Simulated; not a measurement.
One start relaxed at several levels (unnamed code in def2-SVP; PBE unrestricted, r2SCAN unrestricted, PBE0 unrestricted): Si(Vi)(OMe)3, multiplicity 1.

```xyz
21

C      0.7586    -1.9758    -1.9388
C      0.0054    -0.9087    -1.6631
Si    -0.1487    -0.1011    -0.0084
O      0.1143     1.5194    -0.0862
C      1.3164     2.1747    -0.5673
O      0.9017    -0.8874     0.9624
C      1.1176    -0.8073     2.3023
O     -1.6082    -0.2314     0.6757
C     -2.8135     0.3554     0.2712
H      1.3159    -2.4607    -1.1798
H      0.8264    -2.4380    -2.9222
H     -0.5295    -0.4876    -2.4939
H      1.1474     3.2497    -0.4128
H      2.1307     1.8539     0.0670
H      1.4816     1.9516    -1.5434
H      0.2039    -1.2292     2.8301
H      1.1733     0.2621     2.6709
H      2.0026    -1.3877     2.5537
H     -2.7372     1.4455     0.2390
H     -3.5650     0.0485     0.9874
H     -3.0938     0.0542    -0.7439
```
Charge 0, spin multiplicity 1.

Bonds are judged by distance (1.2 times the sum of covalent radii, 1.32 for bridging hydrogen, 1.5 where pieces are held stiffly; atoms across a flat four-ring of two O, N, S or halogen bridges, and doubly bridged s-block atoms, are not joined).

```csv
level,first stationary point,lowering from it (kcal/mol),final structure,point group,C–C bonds (Å),C–O bonds (Å),C–Si bonds (Å),lowest mode (cm⁻¹),"rough cost (core-s, shared machine)"
PBE,minimum,0.0,"same bonds, tetrahedral",C1,1.349,1.414 to 1.417,1.862,41,2000
r2SCAN,minimum,0.0,"same bonds, tetrahedral",C1,1.343,1.410 to 1.413,1.851,44,3000
PBE0,minimum,0.0,"same bonds, tetrahedral",C1,1.339,1.400 to 1.403,1.852,41,4000
```

No other multiplicity that converged ends lower. At the end point <S²> = 0.00.
